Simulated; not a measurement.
Values are calculated unless marked as measured or tabulated.
Ionisation of Po47+, [Kr] 4d1, to Po48+, [Kr], under several functionals. Non-relativistic Kohn-Sham, spin-polarised, spherical densities, point nucleus; open shells are filled with parallel spins first (spin-orbit coupling, left out, can overturn this in heavy ions); a radial shooting solver on a logarithmic mesh with Libxc functionals.

[
 {"functional": "PBEsol", "E(Po47+) (hartree)": "-19138.8382", "Exc (hartree)": "-276.9840", "IE (eV)": "2453.3", "-e(HOMO) (eV)": "2421.1", "<r> HOMO (bohr)": "0.3480", "IE error (eV)": "-26.7"},
 {"functional": "exchange-only B88", "E(Po47+) (hartree)": "-19142.6085", "Exc (hartree)": "-280.7889", "IE (eV)": "2451.8", "-e(HOMO) (eV)": "2419.5", "<r> HOMO (bohr)": "0.3480", "IE error (eV)": "-28.2"},
 {"functional": "BLYP", "E(Po47+) (hartree)": "-19144.7011", "Exc (hartree)": "-282.8829", "IE (eV)": "2453.3", "-e(HOMO) (eV)": "2421.1", "<r> HOMO (bohr)": "0.3480", "IE error (eV)": "-26.7"},
 {"functional": "BP86", "E(Po47+) (hartree)": "-19145.3879", "Exc (hartree)": "-283.5804", "IE (eV)": "2453.7", "-e(HOMO) (eV)": "2421.4", "<r> HOMO (bohr)": "0.3480", "IE error (eV)": "-26.3"},
 {"functional": "HCTH/407", "E(Po47+) (hartree)": "-19151.2163", "Exc (hartree)": "-289.5388", "IE (eV)": "2459.5", "-e(HOMO) (eV)": "2427.4", "<r> HOMO (bohr)": "0.3474", "IE error (eV)": "-20.5"},
 {"functional": "B86b exchange with PBE correlation", "E(Po47+) (hartree)": "-19144.6317", "Exc (hartree)": "-282.8144", "IE (eV)": "2453.4", "-e(HOMO) (eV)": "2421.2", "<r> HOMO (bohr)": "0.3481", "IE error (eV)": "-26.6"},
 {"functional": "SCAN", "E(Po47+) (hartree)": "-19144.8844", "Exc (hartree)": "-283.0775", "IE (eV)": "2451.1", "-e(HOMO) (eV)": "2419.4", "<r> HOMO (bohr)": "0.3486", "IE error (eV)": "-28.9"},
 {"functional": "Tao-Mo meta-GGA", "E(Po47+) (hartree)": "-19142.2112", "Exc (hartree)": "-280.3732", "IE (eV)": "2452.3", "-e(HOMO) (eV)": "2420.3", "<r> HOMO (bohr)": "0.3483", "IE error (eV)": "-27.7"},
 {"functional": "LDA (Slater exchange, VWN5 correlation)", "E(Po47+) (hartree)": "-19133.8635", "Exc (hartree)": "-271.9732", "IE (eV)": "2453.8", "-e(HOMO) (eV)": "2421.5", "<r> HOMO (bohr)": "0.3478", "IE error (eV)": "-26.2"}
]

NIST Atomic Spectra Database: 2480 eV (theoretical). Closest: HCTH/407. The Delta-SCF values span 8.45 eV, the total energies 17.35 hartree. The highest occupied level is 4d. Relativity is left out here, which matters for elements this heavy. Open shells are spherical and high-spin; term and fine-structure splittings are not resolved.

Run times: 18 timed runs behind this took 0.16 to 0.2 s of wall time each (median 0.18 s), on one thread (processor not recorded).
